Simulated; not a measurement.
Values are calculated unless marked as measured or tabulated.
Rh IV, 42 electrons, occupied as [Kr] 4d6. Code: a radial shooting solver on a logarithmic mesh with Libxc functionals. Model: Dirac Kohn-Sham, PBEsol, spin-unpolarised, spherical densities, finite nucleus; open shells fill j = l - 1/2 first; Fermi nuclear charge, rms radius 4.4945 fm.

Unscreened Slater integrals over Kohn-Sham orbitals (hartree). Large and small components are both included.

| integral | value |
|---|---|
| F0(4d5/2,4d5/2) | 0.65859 |
| F2(4d5/2,4d5/2) | 0.33151 |
| F4(4d5/2,4d5/2) | 0.21754 |
| F0(4d5/2,4d3/2) | 0.66165 |
| F2(4d5/2,4d3/2) | 0.33299 |
| G2(4d5/2,4d3/2) | 0.33284 |
| G4(4d5/2,4d3/2) | 0.21843 |
| F0(4d5/2,4p3/2) | 0.73242 |
| F2(4d5/2,4p3/2) | 0.36360 |
| G1(4d5/2,4p3/2) | 0.45759 |
| G3(4d5/2,4p3/2) | 0.28020 |
| F0(4d5/2,4p1/2) | 0.73968 |
| G3(4d5/2,4p1/2) | 0.27764 |
| F0(4d3/2,4d3/2) | 0.66476 |
| F2(4d3/2,4d3/2) | 0.33454 |
| F0(4d3/2,4p3/2) | 0.73670 |
| F2(4d3/2,4p3/2) | 0.36674 |
| G1(4d3/2,4p3/2) | 0.46253 |
| G3(4d3/2,4p3/2) | 0.28332 |
| F0(4d3/2,4p1/2) | 0.74411 |
| G1(4d3/2,4p1/2) | 0.45950 |
| F0(4p3/2,4p3/2) | 0.83778 |
| F2(4p3/2,4p3/2) | 0.44003 |
| F0(4p3/2,4p1/2) | 0.84898 |
| G2(4p3/2,4p1/2) | 0.44476 |
| F0(4p1/2,4p1/2) | 0.86077 |

The run behind this needed 0.13 s on one thread (processor not recorded).
